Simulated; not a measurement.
Final energies of [FGe]+ in kcal/mol relative to the state "singlet", each level at its own relaxed geometry (unnamed code in def2-TZVP; correlated levels with the program's default frozen cores; open shells unrestricted; singlets unrestricted at r2SCANh, unrestricted at CAM-B3LYP, restricted at MP2, restricted at CCSD(T)). These are local relaxations, not a global search.

The multiplicity alone is fixed; the levels may sit in different spatial states of the open shells.

CCSD(T) started from a stationary point reached with r2SCANh/def2-TZVP; MP2 started from a stationary point reached with r2SCANh/def2-TZVP, and so inherits that basin.

The structure taken as zero, at frozen-core CCSD(T)/def2-TZVP:

```xyz
2

F      0.0668    -0.0303    -0.8336
Ge    -0.0668     0.0303     0.8336
```
Charge +1, spin multiplicity 1.

```
state          ends at CCSD(T) as  r2SCANh  CAM-B3LYP    MP2  CCSD(T)
-------  ------------------------  -------  ---------  -----  -------
triplet  bonds of the start (C∞v)    110.2      118.5  112.2        ?
singlet  bonds of the start (C∞v)      0.0        0.0    0.0      0.0
```

Task: Estimate the withheld CCSD(T) energies.

Result: 
- triplet, CCSD(T): 113.9
